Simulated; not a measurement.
Values are calculated unless marked as measured or tabulated.
Fm45+, 55 electrons, occupied as [Kr] 4d10 4f9 (the NIST ground configuration).

Code: a radial shooting solver on a logarithmic mesh with Libxc functionals. Model: scalar-relativistic Kohn-Sham, PBE, spin-polarised, spherical densities, finite nucleus; open shells are filled with parallel spins first (spin-orbit coupling, left out, can overturn this in heavy ions); Fermi nuclear charge, rms radius 5.89 fm (estimated from 0.836 A^(1/3) + 0.57 fm).

Energy parts (eV):
part                       energy
total                  -910934.03
kinetic                1119538.60
electron-nucleus      -2240907.25
Hartree                 223330.19
exchange-correlation    -12895.57

Orbitals (lengths in bohr, moments of r in powers of bohr; r(max) is where P^2 peaks; r(90%) holds 90 % of the orbital's charge):
1s up: occ. 1; eigenvalue (eV) -144440.1; r(max) 0.006920; <1/r> 143.7; <r^4> 1.239e-07; r(90%) 0.0224
1s down: occ. 1; eigenvalue (eV) -144440.1; r(max) 0.006920; <1/r> 143.7; <r^4> 1.239e-07; r(90%) 0.0224
2s up: occ. 1; eigenvalue (eV) -29413.41; r(max) 0.04225; <1/r> 33.96; <r^4> 0.00001621; r(90%) 0.0790
2s down: occ. 1; eigenvalue (eV) -29413.10; r(max) 0.04225; <1/r> 33.96; <r^4> 0.00001621; r(90%) 0.0789
2p up: occ. 3; eigenvalue (eV) -24011.89; r(max) 0.03707; <1/r> 26.92; <r^4> 0.00001621; r(90%) 0.0789
2p down: occ. 3; eigenvalue (eV) -24011.57; r(max) 0.03707; <1/r> 26.92; <r^4> 0.00001621; r(90%) 0.0789
3s up: occ. 1; eigenvalue (eV) -8968.858; r(max) 0.1202; <1/r> 12.44; <r^4> 0.0005624; r(90%) 0.191
3s down: occ. 1; eigenvalue (eV) -8960.760; r(max) 0.1201; <1/r> 12.45; <r^4> 0.0005611; r(90%) 0.191
3p up: occ. 3; eigenvalue (eV) -7493.340; r(max) 0.1250; <1/r> 10.50; <r^4> 0.0007147; r(90%) 0.203
3p down: occ. 3; eigenvalue (eV) -7484.426; r(max) 0.1250; <1/r> 10.51; <r^4> 0.0007127; r(90%) 0.203
3d up: occ. 5; eigenvalue (eV) -6381.714; r(max) 0.1026; <1/r> 9.634; <r^4> 0.0005544; r(90%) 0.191
3d down: occ. 5; eigenvalue (eV) -6374.750; r(max) 0.1025; <1/r> 9.643; <r^4> 0.0005521; r(90%) 0.191
4s up: occ. 1; eigenvalue (eV) -3619.911; r(max) 0.2629; <1/r> 5.626; <r^4> 0.009766; r(90%) 0.387
4s down: occ. 1; eigenvalue (eV) -3608.182; r(max) 0.2630; <1/r> 5.617; <r^4> 0.009801; r(90%) 0.387
4p up: occ. 3; eigenvalue (eV) -3118.461; r(max) 0.2831; <1/r> 4.883; <r^4> 0.01345; r(90%) 0.420
4p down: occ. 3; eigenvalue (eV) -3107.822; r(max) 0.2832; <1/r> 4.874; <r^4> 0.01351; r(90%) 0.420
4d up: occ. 5; eigenvalue (eV) -2685.718; r(max) 0.2824; <1/r> 4.464; <r^4> 0.01509; r(90%) 0.434
4d down: occ. 5; eigenvalue (eV) -2675.145; r(max) 0.2826; <1/r> 4.454; <r^4> 0.01519; r(90%) 0.435
4f up: occ. 7; eigenvalue (eV) -2272.843; r(max) 0.2360; <1/r> 4.170; <r^4> 0.01245; r(90%) 0.417
4f down: occ. 2; eigenvalue (eV) -2260.197; r(max) 0.2364; <1/r> 4.163; <r^4> 0.01259; r(90%) 0.418
5s up: occ. 0; eigenvalue (eV) -1907.413; r(max) 0.4979; <1/r> 2.989; <r^4> 0.09962; r(90%) 0.686
5s down: occ. 0; eigenvalue (eV) -1902.180; r(max) 0.4988; <1/r> 2.981; <r^4> 0.1003; r(90%) 0.688
5p up: occ. 0; eigenvalue (eV) -1703.388; r(max) 0.5393; <1/r> 2.675; <r^4> 0.1353; r(90%) 0.741
5p down: occ. 0; eigenvalue (eV) -1698.895; r(max) 0.5402; <1/r> 2.669; <r^4> 0.1362; r(90%) 0.743

The highest occupied level is 4f down at -2260.2 eV. For comparison, the ionisation energy in NIST's Atomic Spectra Database is 2210 eV (theoretical). In exact Kohn-Sham theory the highest level is minus the ionisation energy, but local and semilocal functionals leave it too shallow, through self-interaction and a potential that decays too fast; potentials with the right tail come closer. The density falls to 0.001 e/bohr^3 at r = 0.90 bohr. Spin moment in Bohr magnetons: 5. The spin density at the nucleus is -169.7 e/bohr^3 (1s 0.4, 2s -38.5, 3s -360.0, 4s 228.4). Summed over all electrons, <r^2> = 2.925 bohr^2, which gives a Langevin (diamagnetic) susceptibility term of -2.32 x 10^-6 cm^3/mol. The electron density at the nucleus is 1.365e+07 e/bohr^3 (large components only).

The run behind this took 0.24 s of wall time on one thread (processor not recorded).
